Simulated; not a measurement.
`OC(F)B([SiH3])Cl` + `F[SiH2]F` → `F[SiH](F)[SiH3]` + `OC(F)BCl`  (formal exchange of groups at the Si–B bond)

Program: an electronic-structure code. Geometries: PBE0-D4/def2-TZVP. ΔE: electronic, gas phase. CCSD(T)/CBS adds triple-zeta CCSD(T) − MP2 to the extrapolated MP2 energy (def2 sets, frozen cores). This one scheme is used for every species. One conformer a species, not always the lowest.

```json
{"species": "`OC(F)B([SiH3])Cl`", "CCSD(T)/CBS(def2) energy (Eh)": "-989.68800"}
{"species": "`F[SiH2]F`", "CCSD(T)/CBS(def2) energy (Eh)": "-489.99391"}
{"species": "`F[SiH](F)[SiH3]`", "CCSD(T)/CBS(def2) energy (Eh)": "-780.26920"}
{"species": "`OC(F)BCl`", "CCSD(T)/CBS(def2) energy (Eh)": "-699.41319"}
```

Problem. Work out ΔE.

Solution. ΔE = (-780.26920) + (-699.41319) − (-989.68800) − (-489.99391) = -0.00048 Eh = -0.3 kcal/mol.

Largest T1 diagnostic among the species: 0.014.

In def2-TZVPP, CCSD(T) changes the Hartree–Fock value by +1.6 kcal/mol (the triples alone add +0.3 kcal/mol) and MP2 changes it by +2.2 kcal/mol. The D4 term adds +1.0 kcal/mol with B3LYP and +0.6 kcal/mol with PBE0; it sums over pairs of atoms, weighted by their polarisabilities, and B3LYP, whose exchange is more repulsive, gets the larger term.

B3LYP here is the variant with VWN-RPA as its local correlation; programs differ in this.

Wall-clock times of runs on species here (5 to 11 atoms): PBE0-D4/def2-TZVPP single point (4 runs), 0.6 to 4.9 s each; PBE0-D4/def2-TZVP vibrational analysis (3 runs), 4.1 s to 2 min each. They ran on 2 to 4 threads of Arm Neoverse V1 or Arm Neoverse V2 (where recorded). Some hosts were shared, and the program was a development build.
